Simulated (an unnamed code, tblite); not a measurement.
Cost and result up the ladder for Sn(vinyl)(NHEt)3 (C8H21N3Sn) (33 atoms). The state is a singlet with charge 0. Geometry: PBE-D4/def2-SVP.

```xyz
33

Sn   -0.064    0.055    0.001
C    -1.658    1.382   -0.591
C    -2.824    0.870   -1.029
H    -1.517    2.477   -0.543
H    -2.987   -0.221   -1.091
H    -3.665    1.514   -1.347
N    -0.997   -1.779    0.191
C    -0.189   -2.994    0.209
C     0.584   -3.260    1.507
H    -1.708   -1.785    0.933
H    -0.846   -3.868   -0.011
H     0.533   -2.931   -0.634
H     1.333   -2.461    1.693
H     1.130   -4.227    1.468
H    -0.099   -3.295    2.382
N     1.055    0.746    1.611
C     0.783    2.073    2.154
C    -0.513    2.222    2.962
H     1.088    0.043    2.362
H     1.644    2.383    2.794
H     0.777    2.803    1.312
H    -1.402    1.995    2.334
H    -0.632    3.251    3.364
H    -0.524    1.521    3.824
N     1.385   -0.369   -1.403
C     1.099   -0.277   -2.830
C     0.996    1.143   -3.402
H     2.264    0.104   -1.154
H     1.886   -0.837   -3.391
H     0.153   -0.826   -3.033
H     0.164    1.703   -2.925
H     0.817    1.132   -4.498
H     1.934    1.711   -3.220
```

The unnamed code on 2 threads of AMD EPYC 7R13 on a shared host and a share (18 GiB) of an NVIDIA H100 80GB HBM3; xTB runs through tblite. Times are rough, summed over both states, and most runs start from the orbitals of an earlier one. PBE0-D4/def2-TZVP serves as the yardstick here, not as an exact answer. The other state is a triplet.

In the def2 sets Sn takes a core potential; there is no spin–orbit coupling. The xTB rows come from tblite. Single mean-field runs in def2-TZVP are fitted with def2-universal-jkfit. HOMO above LUMO, or a gap near zero within one spin, warns that the state may not be the lowest or that an electron is smeared out.

xTB has no spin-polarisation term.

```tsv
level	functions	wall time	vertical triplet (eV)	difference from PBE0-D4/def2-TZVP (eV)	remarks
GFN2-xTB	74	–	3.21	-0.83	–
GFN1-xTB	95	–	3.47	-0.58	–
r2SCAN-D4/def2-TZVP	517	15 s	3.87	-0.18	–
PBE0-D4/def2-TZVP (with forces)	517	17 s	4.04	0.00	–
PBE-D4/def2-TZVP	517	18 s	3.96	-0.08	gap within one spin near zero (triplet)
```
